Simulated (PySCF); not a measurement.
Species: C₂H₁₁N₃Si₃.
Geometry (PBE0-D3(BJ)/def2-SVP, Å), atoms numbered from 1 in this order:
```xyz
19
C2H11N3Si3 angstrom
C      3.0275   -0.0303   -0.8881
C      1.9967    0.2675   -0.0878
Si     0.2271   -0.1245   -0.5316
N     -0.6885    1.3612   -0.5917
Si    -2.4119    1.4707   -0.4401
N     -2.9307   -0.1392   -0.0311
Si    -2.1669   -1.3083    1.0081
N     -0.4679   -1.1466    0.7008
H      2.8785   -0.5326   -1.8516
H      4.0648    0.2079   -0.6257
H      2.2081    0.7710    0.8662
H      0.2464   -0.8085   -1.8628
H     -0.1463    2.2189   -0.6357
H     -2.7435    2.5158    0.5822
H     -3.1426    1.8394   -1.6953
H     -3.7663   -0.4629   -0.5081
H     -2.4194   -1.1035    2.4714
H     -2.7532   -2.6391    0.6459
H      0.1860   -1.6235    1.3144
```

Linear response at wB97X-D/def2-SVPD (PySCF, frozen core in the response, non-relativistic). The structure is a single PBE0-D3(BJ)/def2-SVP conformer in the gas phase; no vibrational or solvent corrections.

Static isotropic polarisability: 119.16 au (17.66 Å³), principal values 101.5, 112.9, 143.2 au.

Task: What is the polarisability at 1064 nm and at the sodium D line?

Result: 120.33 au at 1064 nm (+1.0 %), 123.11 au at 589.3 nm (+3.3 %). The rise at 589.3 nm is 3.37 times that at 1064 nm; a pure ω² law gives 3.26. The lowest singlet lies at 199 nm, shorter than both wavelengths.

Task: What is the isotropic C6 coefficient between two such molecules, C6 = (3/π)∫α(iω)² dω?

Result: 5260 au (Eh·bohr⁶) by a ten-point quadrature over imaginary frequencies, which is 3140 eV·Å⁶ or 303 J·nm⁶/mol.

Task: Which effective excitation energy ω̄ makes London's formula C6 = (3/4)α²ω̄ exact here?

Result: ω̄ = 4·C6/(3α²) = 0.494 Eh = 13.4 eV. A one-pole form α(ω) = α/(1 − ω²/ω̄²) fitted to the 1064 nm value gives 11.8 eV.

Task: How many electrons N does the Slater–Kirkwood formula C6 = (3/4)·√N·α^(3/2) need to give this C6?

Result: N = (4·C6/3)²/α³ = 29.1; the species has 86 electrons in all.

Task: What n − 1 at the D line would an ideal gas of it have at 273.15 K and 1 atm (2.6868 × 10¹⁹ cm⁻³), by n − 1 = 2π·N·α′?

Result: 30.80 × 10⁻⁴, a formal value whether or not that pressure can be reached.

Task: The lowest 6 singlets have (eV, f): 6.24, 0.000; 6.40, 0.010; 6.69, 0.014; 6.76, 0.004; 6.89, 0.001; 7.04, 0.005. What share of the static polarisability do they carry in the sum over states α = Σ f/ω²?

Result: 0.58 au, 0.5 % of α; the largest term, 0.24 au, is that of the state at 6.69 eV. Their oscillator strengths add up to 0.03. Higher states carry the rest.

Hardware: an AMD EPYC 7R43 with one thread, shared host. Cost: 88 s wall (with the writing of density and orbital grids), 1.3 GiB resident at most. This is the whole response run at wB97X-D/def2-SVPD, SCF included.

wB97X-D is run here without its empirical dispersion term; that term would change no orbital, density or response property at a fixed geometry.
